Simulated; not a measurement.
Species: Tb IV. Configuration: [Kr] 4d10 4f8 5s2 5p5.5 5f0.5 (fractional occupations, a model configuration).

Method: Dirac Kohn-Sham, BLYP, spin-unpolarised, spherical densities, finite nucleus; open shells are shared between the two j in proportion to 2j + 1; Fermi nuclear charge, rms radius 5.06 fm; computed with a radial shooting solver on a logarithmic mesh with Libxc functionals.

Energy parts (eV):
total: -318819.24
kinetic: 348647.56
electron-nucleus: -782577.84
Hartree: 122100.34
exchange-correlation: -6989.29

Orbitals (lengths in bohr, moments of r in powers of bohr; r(max) is where P^2 peaks; r(90%) holds 90 % of the orbital's charge):
orbital,occ.,eigenvalue (eV),<r^4>,r(90%),r(max)
1s1/2,2,-51837.84,1.063e-06,0.0389,0.01364
2s1/2,2,-8619.471,0.0001675,0.142,0.07767
2p1/2,2,-8193.997,0.0001033,0.125,0.05858
2p3/2,4,-7447.180,0.0001370,0.134,0.06451
3s1/2,2,-1940.371,0.006470,0.351,0.2200
3p1/2,2,-1755.163,0.005861,0.344,0.2073
3p3/2,4,-1601.027,0.007235,0.362,0.2198
3d3/2,4,-1281.539,0.005197,0.334,0.1743
3d5/2,6,-1247.910,0.005547,0.340,0.1778
4s1/2,2,-413.4219,0.1589,0.777,0.5049
4p1/2,2,-340.8071,0.1802,0.804,0.5085
4p3/2,4,-306.3476,0.2224,0.847,0.5351
4d3/2,4,-186.6373,0.3147,0.925,0.5413
4d5/2,6,-180.3918,0.3369,0.941,0.5499
5s1/2,2,-80.0429,5.130,1.85,1.167
5p1/2,1.83333,-59.5959,8.065,2.08,1.265
5p3/2,3.66667,-54.6257,10.15,2.20,1.339
4f5/2,3.42857,-38.6145,1.846,1.38,0.5470
4f7/2,4.57143,-37.7561,1.960,1.40,0.5519
5d3/2,0,-27.7733,39.13,3.11,1.727
5d5/2,0,-27.2762,41.77,3.16,1.759
6s1/2,0,-24.9279,144.9,4.27,2.799
6p1/2,0,-19.8832,251.3,4.91,3.193
6p3/2,0,-18.9864,296.7,5.12,3.345
5f5/2,0.214286,-10.8565,758.6,6.55,3.896
5f7/2,0.285714,-10.8333,767.5,6.57,3.913

The highest occupied level is 5f7/2 at -10.833 eV. The configuration is held as typed, so some empty levels lie below it. The electron density at the nucleus is 6.87e+05 e/bohr^3. The density falls to 0.001 e/bohr^3 at r = 3.61 bohr. Summed over all electrons, <r^2> = 44.14 bohr^2, which gives a Langevin (diamagnetic) susceptibility term of -35 x 10^-6 cm^3/mol.

Run time: the run behind this took 0.14 s of wall time on one thread (processor not recorded).
